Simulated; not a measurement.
`CN([SiH3])[SiH2]O`, charge 0, multiplicity 1.

Question: Give a relaxed structure at PBE0-D4/def2-TZVP. (Best estimate.)

Answer: The calculation gave: 
Z-matrix (Å, degrees):
```
C
N 1 1.461
H 1 1.094 2 110.6
H 1 1.095 2 111.0 3 118.7
H 1 1.096 2 112.4 3 -120.7
Si 2 1.730 1 116.0 3 -166.7
Si 2 1.719 1 119.4 3 20.9
H 6 1.491 2 111.6 1 -59.9
H 6 1.483 2 108.4 1 179.4
H 6 1.490 2 109.8 1 58.6
O 7 1.648 2 116.0 1 84.7
H 7 1.477 2 108.4 1 -158.4
H 7 1.489 2 106.0 1 -36.1
H 11 0.958 7 118.3 2 -75.1
```
This is one stationary point; other conformers may exist.

Wall-clock time of a run on this molecule (14 atoms): PBE0-D4/def2-TZVP relaxation, 78 s. It ran on 4 threads of Arm Neoverse V1. The host was shared, and the program was a development build.
